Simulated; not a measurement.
Th2+, 88 electrons, occupied as [Rn] 5f1 6d0.75 7s0.25 (fractional occupations, a model configuration).

Method: scalar-relativistic Kohn-Sham, PBEsol, spin-polarised, spherical densities, finite nucleus; open shells are filled with parallel spins first (spin-orbit coupling, left out, can overturn this in heavy ions); Fermi nuclear charge, rms radius 5.7848 fm; computed with a radial shooting solver on a logarithmic mesh with Libxc functionals.

Energy parts (eV):
| part | energy |
|---|---|
| total | -719095.41 |
| kinetic | 837162.99 |
| electron-nucleus | -1811955.07 |
| Hartree | 267850.72 |
| exchange-correlation | -12154.05 |

Orbitals (lengths in bohr, moments of r in powers of bohr; <r^-3> diverges for s and p1/2):
orbital,occ.,eigenvalue (eV),<r^-3>
1s up,1,-109883.6,-
1s down,1,-109883.6,-
2s up,1,-20386.55,-
2s down,1,-20386.53,-
2p up,3,-17077.24,43260
2p down,3,-17077.23,43260
3s up,1,-5116.133,-
3s down,1,-5116.061,-
3p up,3,-4191.581,10400
3p down,3,-4191.508,10400
3d up,5,-3358.726,1179
3d down,5,-3358.664,1179
4s up,1,-1292.353,-
4s down,1,-1292.295,-
4p up,3,-989.8584,2701
4p down,3,-989.8074,2701
4d up,5,-675.1646,277.6
4d down,5,-675.1087,277.6
4f up,7,-338.1306,61.16
4f down,7,-338.0509,61.16
5s up,1,-291.6628,-
5s down,1,-291.3927,-
5p up,3,-199.4728,617.6
5p down,3,-199.1149,618.7
5d up,5,-100.1511,50.58
5d down,5,-99.6768,50.73
5f up,1,-14.4304,4.055
5f down,0,-13.6770,4.136
6s up,1,-56.6556,-
6s down,1,-55.9210,-
6p up,3,-34.7173,99.13
6p down,3,-33.8788,100.1
6d up,0.75,-14.4038,4.624
6d down,0,-13.4109,4.666
7s up,0.25,-14.8048,-
7s down,0,-13.8256,-
7p up,0,-10.1227,16.53

The highest occupied level is 6d up at -14.404 eV. Spin moment in Bohr magnetons: 2. The electron density at the nucleus is 5.72e+06 e/bohr^3 (large components only).

The run behind this took 0.32 s (wall time) on one thread (processor not recorded).
